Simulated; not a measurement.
Values are calculated unless marked as measured or tabulated.
Cf XXXV, 64 electrons, occupied as [Kr] 4d10 4f14 5s2 5p2. Level of theory: Dirac Kohn-Sham, BLYP, spin-unpolarised, spherical densities, finite nucleus; open shells fill j = l - 1/2 first; Fermi nuclear charge, rms radius 5.84 fm (estimated from 0.836 A^(1/3) + 0.57 fm) (a radial shooting solver on a logarithmic mesh with Libxc functionals).

Normalised radial functions P(r) = r R(r) (large component), r in bohr:

r,4p3/2
0.001287,0.0126
0.001663,0.0199
0.002165,0.0318
0.00282,0.0503
0.003642,0.0778
0.004743,0.1204
0.006176,0.1832
0.008042,0.2722
0.01039,0.3881
0.01353,0.5368
0.01761,0.7010
0.02293,0.8424
0.02963,0.8919
0.03858,0.7591
0.05023,0.3583
0.06541,-0.2927
0.08449,-0.9550
0.11,-1.2525
0.1433,-0.7632
0.1851,0.4089
0.241,1.6472
0.3138,2.0789
0.4086,1.5617
0.5278,0.7554
0.6872,0.2126
0.8948,0.0313
1.165,0.0020
1.505,0.0001
1.96,0.0000

4p3/2: eigenvalue -2245.3 eV, 2 radial nodes at r = 0.0586, 0.171 bohr, <r> = 0.320 bohr, 90 % of the charge inside 0.460 bohr.

The run behind this took 0.13 s of wall time on one thread (processor not recorded).
